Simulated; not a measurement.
Relaxation path of C3H9Ga (intended: SMILES CC[CH2][GaH2]) (positions of C3 and Ga4 exchanged). Level of theory: PBE0/def2-TZVP, restricted as run.

SMILES: CC[CH2][GaH2]
```xyz
13

C     -0.9699     1.1719    -0.2249
C     -1.0018    -0.2716     0.2066
C      1.6601    -0.5880    -0.7666
Ga     0.3119    -0.7699     0.7106
H     -1.9815     1.3742    -0.6570
H     -0.7395     1.8751     0.5856
H     -0.2809     1.3131    -1.1028
H     -1.2914    -0.8778    -0.6693
H     -1.7211    -0.3391     1.0442
H      0.6591    -0.3346     1.6454
H      0.1999    -1.8732     0.8465
H      2.2968     0.9661    -0.8324
H      2.8582    -1.6461    -0.7860
```
Charge 0, spin multiplicity 1.

Energy above the end point at the optimiser's evaluations (trial steps that it rejected included):

(evaluation, kcal/mol): (1, 464.68); (4, 99.09); (6, 87.33); (9, 66.02); (12, 11.33); (15, 0.32); (17, 0.14); (20, 0.09); (23, 0.06); (26, 0.06); (28, 0.14); (31, 0.03); (34, 0.02); (37, 0.05); (39, 0.01); (42, 0.01); (45, 0.00); (48, 0.00); (50, 0.00); (53, 0.00)

Distances along the way (Å):

| evaluation | C2–C3 | C3–H11 | Ga4–H12 | Ga4–H13 |
|---|---|---|---|---|
| 1 | 2.85 | 2.53 | 3.06 | 3.08 |
| 11 | 3.31 | 2.98 | 2.70 | 2.73 |
| 21 | 3.46 | 3.08 | 2.59 | 2.59 |
| 32 | 3.46 | 3.07 | 2.60 | 2.58 |
| 42 | 3.47 | 3.06 | 2.60 | 2.57 |
| 53 | 3.47 | 3.06 | 2.60 | 2.56 |

Outcome: it rearranges, SMILES C[CH2][GaH][CH3]; minimum (Cs). The intended structure (SMILES CC[CH2][GaH2]) lies 7.48 kcal/mol higher at this level.
